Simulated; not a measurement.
```yaml
crystal:
  periodic: [false, false, false]
  atoms:
    - {symbol: C, position_ang: [2.138936, 1.331675, 0.712623]}
    - {symbol: N, position_ang: [1.381698, 0.259222, 0.107921]}
    - {symbol: Ti, position_ang: [-0.399911, -0.147668, 0.553281]}
    - {symbol: F, position_ang: [-0.677241, -0.105475, 2.326808]}
    - {symbol: N, position_ang: [-1.488230, 1.090465, -0.351227]}
    - {symbol: C, position_ang: [-1.237835, 2.044043, -1.405727]}
    - {symbol: N, position_ang: [-0.744605, -1.844194, -0.180801]}
    - {symbol: C, position_ang: [-0.292815, -3.077824, 0.422015]}
    - {symbol: H, position_ang: [3.004921, 0.966441, 1.277852]}
    - {symbol: H, position_ang: [1.509950, 1.885991, 1.415712]}
    - {symbol: H, position_ang: [2.500546, 2.052970, -0.031083]}
    - {symbol: H, position_ang: [1.931148, -0.304584, -0.524994]}
    - {symbol: H, position_ang: [-2.426110, 1.188930, 0.025910]}
    - {symbol: H, position_ang: [-0.207587, 1.942061, -1.749890]}
    - {symbol: H, position_ang: [-1.893402, 1.881912, -2.270699]}
    - {symbol: H, position_ang: [-1.378043, 3.080147, -1.072946]}
    - {symbol: H, position_ang: [-1.336434, -1.991829, -0.985686]}
    - {symbol: H, position_ang: [0.340899, -3.661553, -0.257711]}
    - {symbol: H, position_ang: [0.306197, -2.863799, 1.312476]}
    - {symbol: H, position_ang: [-1.123983, -3.717528, 0.742366]}
basis:
  gaussian: {orbitals: def2-SVP}
hamiltonian: {xc: {name: B2PLYP}, pseudopotentials: {relativity: scalar}}
accuracy: high
output: {forces: true}
```

```sh
$ dft run in.yaml --threads 4 --pin off --events-out ev --progress --plain --max-ram 46080MiB --backend cpu
```

Output, abridged:

```
Functional definition: B2PLYP
4769 factors; integrals over basis functions are off by at most 6.5e-8 eV
mean field evaluation 1: about -33661.9047 eV, gradient 8.6e1 eV
mean field evaluation 2: about -33662.7855 eV, gradient 8.6e1 eV
mean field evaluation 4: about -33676.0490 eV, gradient 3.6e1 eV
mean field evaluation 8: about -33678.8185 eV, gradient 1.1e0 eV
mean field evaluation 16: about -33678.8219 eV, gradient 5.0e-3 eV
mean field evaluation 32: about -33678.8220 eV, gradient 4.9e-8 eV
mean field -33678.82195027 eV, -1237.6738783468 hartree, gradient 4.9e-8 eV, S^2 0.000000; 1 other end points of the search recorded, 0 dependent functions left out
12 core orbitals not correlated: weight in the atoms' cores, before any rotation towards them, 1.000 or more for the frozen orbitals, at most 0.000 for the correlated occupied ones
reference -33678.82199244 eV, -1237.6738798966 hartree; 29, 29 occupied and 148, 148 virtual orbitals, 4769 factors
second order -49.62280740 eV of doubles, -0.00000000 eV of singles
Total energy: -33692.22015044 eV, -1238.1662531214 hartree
Relativity: scalar
Atom 0 at     2.138936     1.331675     0.712623 Å, force    -0.072531    -0.074477    -0.046435 eV/Å
Atom 1 at     1.381698     0.259222     0.107921 Å, force    -0.224679     0.059937     0.104025 eV/Å
Atom 2 at    -0.399911    -0.147668     0.553281 Å, force    -0.095480    -0.009475     0.253208 eV/Å
Atom 3 at    -0.677241    -0.105475     2.326808 Å, force     0.036610     0.002452    -0.185696 eV/Å
Atom 4 at    -1.488230     1.090465    -0.351227 Å, force     0.242723    -0.115082    -0.002899 eV/Å
Atom 5 at    -1.237835     2.044043    -1.405727 Å, force    -0.018899    -0.096012     0.088613 eV/Å
Atom 6 at    -0.744605    -1.844194    -0.180801 Å, force     0.116140     0.177785     0.184529 eV/Å
Atom 7 at    -0.292815    -3.077824     0.422015 Å, force    -0.026754     0.130279    -0.043100 eV/Å
Atom 8 at     3.004921     0.966441     1.277852 Å, force     0.226436    -0.058560     0.130655 eV/Å
Atom 9 at     1.509950     1.885991     1.415712 Å, force    -0.132722     0.119375     0.160789 eV/Å
Atom 10 at     2.500546     2.052970    -0.031083 Å, force     0.117966     0.175087    -0.146923 eV/Å
Atom 11 at     1.931148    -0.304584    -0.524994 Å, force     0.182213    -0.187975    -0.220167 eV/Å
Atom 12 at    -2.426110     1.188930     0.025910 Å, force    -0.284898    -0.002825     0.133798 eV/Å
Atom 13 at    -0.207587     1.942061    -1.749890 Å, force     0.235897    -0.016849    -0.083424 eV/Å
Atom 14 at    -1.893402     1.881912    -2.270699 Å, force    -0.152640     0.003997    -0.216774 eV/Å
Atom 15 at    -1.378043     3.080147    -1.072946 Å, force    -0.041417     0.261543     0.043626 eV/Å
Atom 16 at    -1.336434    -1.991829    -0.985686 Å, force    -0.193248    -0.047760    -0.278591 eV/Å
Atom 17 at     0.340899    -3.661553    -0.257711 Å, force     0.137552    -0.175505    -0.143449 eV/Å
Atom 18 at     0.306197    -2.863799     1.312476 Å, force     0.128751     0.042073     0.196838 eV/Å
Atom 19 at    -1.123983    -3.717528     0.742366 Å, force    -0.181019    -0.188009     0.071380 eV/Å
Dipole moment:     0.060155    -0.033217    -0.491798 e Å
```

Run time 78 s (4 threads of an AMD EPYC 7R13 on a shared host); peak host memory 1.8 GiB.
